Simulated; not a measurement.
As II, 32 electrons, occupied as [Ar] 3d10 4s2 4p2.

All-electron calculation, scalar-relativistic Kohn-Sham, TASK exchange with Perdew-Wang LDA correlation, spin-polarised, spherical densities, finite nucleus; open shells are filled with parallel spins first; meta-GGA in the generalised Kohn-Sham scheme; Fermi nuclear charge, rms radius 4.0968 fm. Program: a radial shooting solver on a logarithmic mesh with Libxc functionals.

Energy parts (hartree):
total: -2260.18219
kinetic: 2303.05933
electron-nucleus: -5437.56667
Hartree: 957.34395
exchange-correlation: -83.01880

Orbitals (lengths in bohr, moments of r in powers of bohr; <r^-3> diverges for s and p1/2):
[
 {"orbital": "1s up", "occ.": "1", "eigenvalue (hartree)": "-432.2861", "<r^-3>": "-", "<r>": "0.04556"},
 {"orbital": "1s down", "occ.": "1", "eigenvalue (hartree)": "-432.2807", "<r^-3>": "-", "<r>": "0.04556"},
 {"orbital": "2s up", "occ.": "1", "eigenvalue (hartree)": "-55.56450", "<r^-3>": "-", "<r>": "0.2030"},
 {"orbital": "2s down", "occ.": "1", "eigenvalue (hartree)": "-55.56329", "<r^-3>": "-", "<r>": "0.2030"},
 {"orbital": "2p up", "occ.": "3", "eigenvalue (hartree)": "-48.73878", "<r^-3>": "1106", "<r>": "0.1774"},
 {"orbital": "2p down", "occ.": "3", "eigenvalue (hartree)": "-48.73457", "<r^-3>": "1106", "<r>": "0.1774"},
 {"orbital": "3s up", "occ.": "1", "eigenvalue (hartree)": "-7.59951", "<r^-3>": "-", "<r>": "0.5996"},
 {"orbital": "3s down", "occ.": "1", "eigenvalue (hartree)": "-7.59738", "<r^-3>": "-", "<r>": "0.5997"},
 {"orbital": "3p up", "occ.": "3", "eigenvalue (hartree)": "-5.45912", "<r^-3>": "154.1", "<r>": "0.6180"},
 {"orbital": "3p down", "occ.": "3", "eigenvalue (hartree)": "-5.45593", "<r^-3>": "154.1", "<r>": "0.6177"},
 {"orbital": "3d up", "occ.": "5", "eigenvalue (hartree)": "-1.91662", "<r^-3>": "16.93", "<r>": "0.6777"},
 {"orbital": "3d down", "occ.": "5", "eigenvalue (hartree)": "-1.90663", "<r^-3>": "17.08", "<r>": "0.6713"},
 {"orbital": "4s up", "occ.": "1", "eigenvalue (hartree)": "-0.94293", "<r^-3>": "-", "<r>": "1.898"},
 {"orbital": "4s down", "occ.": "1", "eigenvalue (hartree)": "-0.83362", "<r^-3>": "-", "<r>": "1.878"},
 {"orbital": "4p up", "occ.": "2", "eigenvalue (hartree)": "-0.54018", "<r^-3>": "11.03", "<r>": "2.250"}
]

The highest occupied level is 4p up at -14.699 eV. The spin density at the nucleus is -1.626 e/bohr^3 (1s -0.438, 2s 0.140, 3s 0.233, 4s -1.561). The density falls to 0.001 e/bohr^3 at r = 3.90 bohr. Summed over all electrons, <r^2> = 29.41 bohr^2, which gives a Langevin (diamagnetic) susceptibility term of -23.3 x 10^-6 cm^3/mol. Spin moment in Bohr magnetons: 2. For comparison, the ionisation energy in NIST's Atomic Spectra Database is 18.589 eV (measured). In exact Kohn-Sham theory the highest level is minus the ionisation energy, but local and semilocal functionals leave it too shallow, through self-interaction and a potential that decays too fast; potentials with the right tail come closer.

Empty levels of this run are not shown, since the potential may be unsettled where no density lies.

The run behind this took 0.19 s of wall time on one thread (processor not recorded).
